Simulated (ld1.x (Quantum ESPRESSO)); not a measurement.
Logarithmic derivatives: radon (Rn), TM

- Element: Rn
- Generator: ld1.x (Quantum ESPRESSO) 7.5
- Type: norm-conserving Troullier–Martins (Kleinman–Bylander form)
- Functional: LDA (PZ)
- Relativity: non-relativistic
- Frozen core: [Xe] 4f14
- Valence charge: 18
- Reference configuration: 5d10 6s2 6p6
- Partial waves: 6p (bound): rc 2.20 bohr; 5d (bound): rc 1.35 bohr; 6s (bound): rc 1.80 bohr
- Local potential: the s channel
- Core correction: a·sin(br)/r model core, default radius (core density twice the valence density)

The phase is arctan(r·u′/u) with u = r·R(r), unwrapped; energies in Ry, scanned from -6 to 5 Ry. A pole is an energy at which the radial function vanishes at the test radius. The pseudo phase is shifted by a multiple of π to meet the all-electron one at the reference energy, and phase errors are pseudo minus all-electron; the curves can meet again beyond the range given. Levels narrower than the energy grid can be missing from the lists of poles.

Problem. For each channel, where are the poles, and over which energies does the pseudopotential scatter like the atom?

Solution.

| channel | radius (bohr) | reference energy (Ry) | poles, all-electron | poles, pseudo | unbroken range about the reference energy with phases within 0.05 rad | phase error 1 Ry above the reference energy (rad) |
| --- | --- | --- | --- | --- | --- | --- |
| s | 2.40 | -1.25 | 0.49 | 0.43 | below 2.6 | -0.003 |
| p | 2.40 | -0.59 | 1.86 | 1.76 | below 4.1 | -0.004 |
| d | 2.40 | -3.82 | -3.75, 4.61 | -3.75 | below -0.4 | +0.004 |

Phases in the d channel:

```json
{"E (Ry)": "-6.00", "all-electron": "1.388", "pseudo": "1.389"}
{"E (Ry)": "-5.48", "all-electron": "1.375", "pseudo": "1.376"}
{"E (Ry)": "-4.96", "all-electron": "1.357", "pseudo": "1.359"}
{"E (Ry)": "-4.44", "all-electron": "1.321", "pseudo": "1.323"}
{"E (Ry)": "-3.92", "all-electron": "0.650", "pseudo": "0.660"}
{"E (Ry)": "-3.40", "all-electron": "-1.734", "pseudo": "-1.732"}
{"E (Ry)": "-2.88", "all-electron": "-1.784", "pseudo": "-1.780"}
{"E (Ry)": "-2.36", "all-electron": "-1.817", "pseudo": "-1.812"}
{"E (Ry)": "-1.84", "all-electron": "-1.854", "pseudo": "-1.844"}
{"E (Ry)": "-1.32", "all-electron": "-1.900", "pseudo": "-1.883"}
{"E (Ry)": "-0.80", "all-electron": "-1.966", "pseudo": "-1.937"}
{"E (Ry)": "-0.28", "all-electron": "-2.075", "pseudo": "-2.017"}
{"E (Ry)": "0.24", "all-electron": "-2.282", "pseudo": "-2.148"}
{"E (Ry)": "0.76", "all-electron": "-2.761", "pseudo": "-2.400"}
{"E (Ry)": "1.28", "all-electron": "-3.618", "pseudo": "-2.925"}
{"E (Ry)": "1.80", "all-electron": "-4.174", "pseudo": "-3.672"}
{"E (Ry)": "2.32", "all-electron": "-4.413", "pseudo": "-4.137"}
{"E (Ry)": "2.84", "all-electron": "-4.534", "pseudo": "-4.360"}
{"E (Ry)": "3.36", "all-electron": "-4.608", "pseudo": "-4.480"}
{"E (Ry)": "3.88", "all-electron": "-4.659", "pseudo": "-4.554"}
{"E (Ry)": "4.40", "all-electron": "-4.699", "pseudo": "-4.605"}
{"E (Ry)": "4.92", "all-electron": "-4.731", "pseudo": "-4.642"}
```

Run time: the run behind this took 2.3 s of wall time on one thread (processor not recorded).
